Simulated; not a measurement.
Reactions of `C[N](C)[SbH2]`.

Calculated with an electronic-structure code (gas phase, PBE0-D4/def2-TZVP geometries, no zero-point term in ΔE). CBS: MP2 limit from def2 TZ/QZ plus the TZ coupled-cluster correction, frozen cores. This one scheme is used for every species. Functionals use def2-TZVPP. Elements past krypton have def2 core potentials. For Cd, Ge, Sb, Te outer-core shells are correlated without core-valence functions, which leaves a few kJ/mol of doubt a bond. Scalar relativity is left out up to krypton. One conformer a species, not always the lowest.

```
                                                                     reaction  CCSD(T)/CBS(def2) (kJ/mol)
`C[N](C)[SbH2]` + `[OH][Cd][O][SiH3]` → `[SiH3][O][SbH2]` + `C[N](C)[Cd][OH]`                          14
        `C[N](C)[SbH2]` + `F[SiH2]B[SiH3]` → `F[SiH2][SbH2]` + `CN(C)B[SiH3]`                        -236
                        `C[N](C)[SbH2]` + NH₃ → `[NH2][SbH2]` + dimethylamine                           ?
    `C[N](C)[SbH2]` + `[BH2][AlH][SiH3]` → `[BH2][AlH][SbH2]` + `CN(C)[SiH3]`                        -136
                       `C[N](C)[SbH2]` + H₂Te → `[SbH2][TeH]` + dimethylamine                        -110
                       `C[N](C)[SbH2]` + CH₃SH → `C[S][SbH2]` + dimethylamine                           ?
    `C[N](C)[SbH2]` + `C[C@@H]1O[C@H]1C` → `C[C@H]1O[C@@H]1[SbH2]` + `CN(C)C`                          34
                `C[N](C)[SbH2]` + `C[CH2][GeH3]` → `[GeH3][SbH2]` + `CCN(C)C`                         -45
```

Problem. Fill in the missing values. (Best estimate.)

Solution. The program gave: `C[N](C)[SbH2]` + NH₃ → `[NH2][SbH2]` + dimethylamine: -1.5 kJ/mol; `C[N](C)[SbH2]` + CH₃SH → `C[S][SbH2]` + dimethylamine: -70.9 kJ/mol.

Largest T1 diagnostic: 0.016, for `[OH][Cd][O][SiH3]`.

Wall times of runs on species here (3 to 16 atoms): PBE0-D4/def2-TZVPP single point (23 runs), 0.25 to 9 s each on 2 to 4 threads; PBE0-D4/def2-TZVP vibrational analysis (20 runs), 1.5 s to 3.3 min each on 2 to 4 threads, plus one NVIDIA H100 GPU for one of the runs. They ran on various AMD EPYC, Arm Neoverse and Intel Xeon processors (where recorded). Some hosts and some GPUs were shared, so the times are rough. The program was a development build.
